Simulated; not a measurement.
The first iterations of a band of CH6BClS (10 atoms, charge 0, multiplicity 1).

Theory: RKS PBE/def2-SVP.

```
movable images  : 7
climbing image  : yes
spring          : 5.0 eV/Å²
optimiser       : quadratic models (default)
start path      : through a guess of the saddle point
force threshold : 0.03 eV/Å
iteration limit : 60
end points      : relaxed
```

Image 0:

```xyz
10
Properties=species:S:1:pos:R:3
B 0.131 0.093 0.220
Cl 0.218 -0.829 1.814
C 1.413 -0.010 -0.722
H 1.456 -1.048 -1.118
H 1.366 0.663 -1.604
H 2.374 0.164 -0.193
H -0.978 0.052 -0.297
S 0.047 2.161 0.787
H 1.102 2.207 1.655
H -0.845 2.024 1.811
```

Image 8:

```xyz
10
Properties=species:S:1:pos:R:3
B 0.105 0.909 -0.366
Cl -0.374 -0.933 2.682
C 1.420 0.157 -0.749
H 1.360 -0.856 -0.289
H 1.474 -0.020 -1.844
H 2.361 0.630 -0.407
H -0.981 0.592 -0.814
S -0.017 2.290 0.788
H 1.304 2.408 1.119
H -0.369 0.299 2.233
```

| iteration | highest image above the first end (eV) | largest band force component (eV/Å) |
| --- | --- | --- |
| 1 | 4.602 | 7.683 |
| 2 | 2.439 | 3.516 |
| 3 | 1.360 | 1.226 |
| 4 | 0.848 | 0.633 |

Task: Does the band converge within its limit, and where does its top end?

Result: The forces met the threshold. It ended after 14 iterations with the highest image 0.536 eV above the first end. A vibrational analysis at the climbing image gives one clearly imaginary mode, 442i cm⁻¹: a first-order saddle point. The orbitals stay closed-shell, which can raise the energy where a bond breaks towards radicals; this wasn't checked here.

Run time: 3 min on 2 threads of Intel(R) Xeon(R) Platinum 8259CL CPU @ 2.50GHz (Skylake/Cascade Lake), on a shared host, peak memory 0.16 GiB.
